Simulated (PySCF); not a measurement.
Theory: PySCF 2.14.0, delta-SCF UKS SCAN, pcX-2 on the ionised atom, pcseg-1 elsewhere, spin-free X2C. Geometries: GFN2-xTB; isolated species, one conformer each. Values against the vacuum level.

(1) Rank by computed C 1s binding energy, lowest first.
A. C4 in `[CH2:1]=[CH:2][P:3]=[C:4]=[O:5]`
B. C3 in `[N:1]#[C:2][c:3]1[cH:4][cH:5][n:6][n:7][n:8]1`
C. C3 in `[O:1]=[C:2]=[C:3]([Cl:4])[C:5]([F:6])([F:7])[F:8]`
D. C4 in `[O:1]=[N:2]/[CH:3]=[CH:4]/[Cl:5]`

(2) Rank by computed O 1s binding energy, lowest first.
A. Oxygen in `O=N/C=C/Cl`
B. Oxygen in `O=C=C(Cl)C(F)(F)F`
C. Oxygen in `C=CP=C=O`
D. Oxygen in `[C@H](C(=O)Cl)(F)CF`

Answers

(1) D (292.97 eV), C (293.36 eV), A (293.68 eV), B (294.00 eV).

The highest is bonded to N (aromatic in the SMILES), C (aromatic in the SMILES) and C, the lowest to Cl, C (double bond) and H; the range is 1.03 eV.

(2) A (538.59 eV), D (539.26 eV), C (539.63 eV), B (541.04 eV).

The highest is bonded to C (double bond), the lowest to N (double bond); the range is 2.45 eV.

3 of these hole states are spin-contaminated (⟨S²⟩ up to 0.97, against 0.75; counted from 0.85) and less certain.

Cost: 5 timed runs behind this (inputs of 7 to 10 atoms) took 19 to 81 s of wall time each (median 55 s), on one thread of Arm Neoverse V1 (where recorded). Some hosts were shared, so the times are rough.
